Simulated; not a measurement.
Species: the cobalt ion Co3+. Configuration: [Ne] 3s2 3p5 3d6 4d1 (not the ground configuration). Method: non-relativistic Kohn-Sham, r2SCAN, spin-polarised, spherical densities, point nucleus; open shells are filled with parallel spins first; meta-GGA in the generalised Kohn-Sham scheme; computed with a radial shooting solver on a logarithmic mesh with Libxc functionals.

Normalised radial functions P(r) = r R(r), r in bohr:

```
   r/bohr * 3s up, o 3d down (the largest magnitude, 1.28, reaches the edge; | marks zero, & curves that meet)
 0.003205                             o *
 0.003672                             o *
  0.00424                             o  *
 0.004858                             o  *
 0.005566                             o  *
 0.006377                             o   *
 0.007306                             o   *
  0.00837                             o    *
 0.009589                             o    *
  0.01099                             o     *
  0.01259                             o     *
  0.01442                             o      *
  0.01665                             o      *
  0.01908                             o       *
  0.02186                             o       *
  0.02504                             o       *
  0.02869                             o       *
  0.03287                             o       *
  0.03766                             o       *
  0.04315                             o      *
  0.04943                             o     *
  0.05664                             o   *
  0.06489                             |o*
  0.07494                             *o
  0.08585                          *  |o
  0.09836                       *     | o
   0.1127                    *        | o
   0.1291                  *          |  o
   0.1479                *            |   o
   0.1695               *             |     o
   0.1942               *             |      o
   0.2224                 *           |        o
   0.2548                    *        |          o
   0.2943                          *  |            o
   0.3372                             |  *           o
   0.3863                             |         *      o
   0.4426                             |                * o
   0.5071                             |                    o*
   0.5809                             |                     o   *
   0.6656                             |                     o    *
   0.7625                             |                    o    *
   0.8736                             |                   o  *
    1.001                             |                 o*
    1.147                             |             * o
    1.324                             |        *   o
    1.517                             |     *    o
    1.738                             |  *    o
    1.991                             | *   o
    2.282                             |*  o
    2.614                             * o
    2.995                             *o
    3.431                             *o
    3.931                             &
    4.504                             &
    5.201                             &
    5.959                             &
    6.827                             &
    7.822                             &
    8.961                             &
    10.27                             &
```

3s up: eigenvalue -158.24 eV, 2 radial nodes at r = 0.0746, 0.317 bohr, <r> = 0.765 bohr, 90 % of the charge inside 1.14 bohr. 3d down: eigenvalue -52.146 eV, 0 radial nodes, <r> = 0.902 bohr, 90 % of the charge inside 1.50 bohr.

The calculation behind this took 0.12 s of wall time on one thread (processor not recorded).
